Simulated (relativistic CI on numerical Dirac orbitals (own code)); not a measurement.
Energy levels of Cf XL

Method of calculation: Dirac-Coulomb-Breit CI, separate exchange-only KLI orbitals for each configuration, QED by a radiative potential, unscaled Slater integrals (own radial code, finite nucleus).

Configuration list (outside the closed core [Ar] 3d10): 4s2.4p6.4d10.4f13, 4s2.4p6.4d9.4f14, 4s2.4p6.4d10.4f12.5s, 4s2.4p6.4d10.4f11.5s2, 4s2.4p6.4d10.4f12.5p, 4s2.4p6.4d10.4f11.5s.5p, 4s2.4p5.4d10.4f14, 4s2.4p6.4d10.4f12.5d, 4s2.4p6.4d10.4f11.5p2, 4s2.4p6.4d10.4f11.5s.5d, 4s2.4p6.4d9.4f12.5s2, 4s.4p6.4d10.4f14, 4s2.4p6.4d8.4f14.5s, 4s2.4p6.4d9.4f13.5p, 4s2.4p6.4d10.4f12.6s, 4s2.4p6.4d10.4f12.5g. Levels of other configurations are missing.

The lowest level is 4s2.4p6.4d10.4f13 2F°_7/2, with 100 % of that term; Hund's rules for 4s2.4p6.4d10.4f13 give 2F° with J = 7/2, in agreement.

```
No.         Configuration  Term     J   E (eV)    %  Landé g         jj configuration (%)
  1     4s2.4p6.4d10.4f13   2F°   7/2    0.000  100    1.137                4f7/2^7 (100)
  2     4s2.4p6.4d10.4f13   2F°   5/2   17.175  100    0.850        4f5/2^5 4f7/2^8 (100)
  3  4s2.4p6.4d10.4f12.5s    4H  13/2  249.799   95    1.217              4f7/2^6 5s (97)
  4  4s2.4p6.4d10.4f12.5s    2H  11/2  251.550   61    1.088              4f7/2^6 5s (97)
  5  4s2.4p6.4d10.4f12.5s    4F   9/2  251.874   63    1.239             4f7/2^6 5s (100)
  6  4s2.4p6.4d10.4f12.5s    2F   7/2  252.981   39    1.034              4f7/2^6 5s (99)
  7  4s2.4p6.4d10.4f12.5s    2D   5/2  258.567   52    1.251              4f7/2^6 5s (98)
  8  4s2.4p6.4d10.4f12.5s    2D   3/2  258.791   53    0.824              4f7/2^6 5s (95)
  9  4s2.4p6.4d10.4f12.5s    4H   9/2  267.027   74    0.966      4f5/2^5 4f7/2^7 5s (99)
 10  4s2.4p6.4d10.4f12.5s    4H  11/2  267.077   66    1.112      4f5/2^5 4f7/2^7 5s (99)
 11  4s2.4p6.4d10.4f12.5s    4P   1/2  268.739   49    2.129              4f7/2^6 5s (95)
 12  4s2.4p6.4d10.4f12.5s    4F   7/2  268.783   62    1.062      4f5/2^5 4f7/2^7 5s (99)
 13  4s2.4p6.4d10.4f12.5s    2G   9/2  269.368   38    1.110     4f5/2^5 4f7/2^7 5s (100)
 14  4s2.4p6.4d10.4f12.5s    4F   5/2  269.966   65    0.976      4f5/2^5 4f7/2^7 5s (99)
 15  4s2.4p6.4d10.4f12.5s    2F   7/2  270.270   57    1.064      4f5/2^5 4f7/2^7 5s (99)
 16  4s2.4p6.4d10.4f12.5s    4P   5/2  275.328   55    1.287      4f5/2^5 4f7/2^7 5s (96)
 17  4s2.4p6.4d10.4f12.5s    4F   3/2  275.685   40    1.060      4f5/2^5 4f7/2^7 5s (90)
 18  4s2.4p6.4d10.4f12.5s    2I  13/2  277.153   95    1.079      4f5/2^5 4f7/2^7 5s (97)
 19  4s2.4p6.4d10.4f12.5s    2I  11/2  277.252   94    0.927      4f5/2^5 4f7/2^7 5s (98)
 20  4s2.4p6.4d10.4f12.5s    4P   3/2  279.082   66    1.568      4f5/2^5 4f7/2^7 5s (98)
 21  4s2.4p6.4d10.4f12.5s    2P   1/2  280.358   71    1.233      4f5/2^5 4f7/2^7 5s (99)
 22  4s2.4p6.4d10.4f12.5s    4H   7/2  284.862   65    0.749      4f5/2^4 4f7/2^8 5s (99)
 23  4s2.4p6.4d10.4f12.5s    2H   9/2  285.968   47    0.983      4f5/2^4 4f7/2^8 5s (99)
 24  4s2.4p6.4d10.4f12.5s    2D   3/2  291.141   46    0.789      4f5/2^4 4f7/2^8 5s (93)
 25  4s2.4p6.4d10.4f12.5s    2D   5/2  291.268   46    1.147      4f5/2^4 4f7/2^8 5s (97)
 26  4s2.4p6.4d10.4f12.5s    2S   1/2  304.863   63    1.959      4f5/2^4 4f7/2^8 5s (95)
 27  4s2.4p6.4d10.4f12.5p   4G°  11/2  332.705   58    1.192           4f7/2^6 5p1/2 (98)
 28  4s2.4p6.4d10.4f12.5p   2I°  13/2  333.571   44    1.112           4f7/2^6 5p1/2 (98)
 29  4s2.4p6.4d10.4f12.5p   2F°   7/2  334.734   32    1.190          4f7/2^6 5p1/2 (100)
 30  4s2.4p6.4d10.4f12.5p   2G°   9/2  335.326   36    1.084          4f7/2^6 5p1/2 (100)
 31  4s2.4p6.4d10.4f12.5p   2D°   3/2  341.349   38    1.109           4f7/2^6 5p1/2 (97)
 32  4s2.4p6.4d10.4f12.5p   2F°   5/2  341.658   46    0.967           4f7/2^6 5p1/2 (97)
 33  4s2.4p6.4d10.4f12.5p   4I°  11/2  349.641   52    0.992  4f5/2^5 4f7/2^7 5p1/2 (100)
 34  4s2.4p6.4d10.4f12.5p   4G°   9/2  349.977   32    1.044  4f5/2^5 4f7/2^7 5p1/2 (100)
 35  4s2.4p6.4d10.4f12.5p   4G°   7/2  351.647   31    1.027  4f5/2^5 4f7/2^7 5p1/2 (100)
 36  4s2.4p6.4d10.4f12.5p   2P°   1/2  352.083   50    0.662           4f7/2^6 5p1/2 (95)
 37  4s2.4p6.4d10.4f12.5p   2H°   9/2  352.319   34    1.005   4f5/2^5 4f7/2^7 5p1/2 (99)
 38  4s2.4p6.4d10.4f12.5p   4F°   5/2  352.595   40    1.121  4f5/2^5 4f7/2^7 5p1/2 (100)
 39  4s2.4p6.4d10.4f12.5p   2F°   7/2  353.467   32    1.062  4f5/2^5 4f7/2^7 5p1/2 (100)
 40  4s2.4p6.4d10.4f12.5p   4P°   3/2  358.136   27    1.208   4f5/2^5 4f7/2^7 5p1/2 (94)
 41  4s2.4p6.4d10.4f12.5p   2D°   5/2  358.861   27    1.060   4f5/2^5 4f7/2^7 5p1/2 (93)
 42  4s2.4p6.4d10.4f12.5p   2K°  13/2  359.627   70    0.973   4f5/2^5 4f7/2^7 5p1/2 (98)
 43  4s2.4p6.4d10.4f12.5p   2H°  11/2  360.453   62    1.035   4f5/2^5 4f7/2^7 5p1/2 (98)
 44  4s2.4p6.4d10.4f12.5p   4P°   1/2  361.613   53    1.795  4f5/2^5 4f7/2^7 5p1/2 (100)
 45  4s2.4p6.4d10.4f12.5p   4D°   3/2  363.204   48    1.249  4f5/2^5 4f7/2^7 5p1/2 (100)
```

Energies count from the lowest computed level; ° marks odd parity. Filled j subshells are mostly left out of the jj labels.

The mean weight of the leading LS term, summed over parents, in these 45 levels is 55 %, and that of the leading jj configuration (from the same eigenvectors) 98 %, so jj coupling describes them better and the LS labels are nominal.

At this charge energies of transitions that change n are usually good to better than 1 %, and those within a shell (Δn = 0) to a few per cent.

LS names give the leading component of a level, which can be under half, so a name can repeat, a term be missing and a line seem to break the LS rules.

Time and hardware: the calculation behind this took 3.6 s on one thread (processor not recorded).
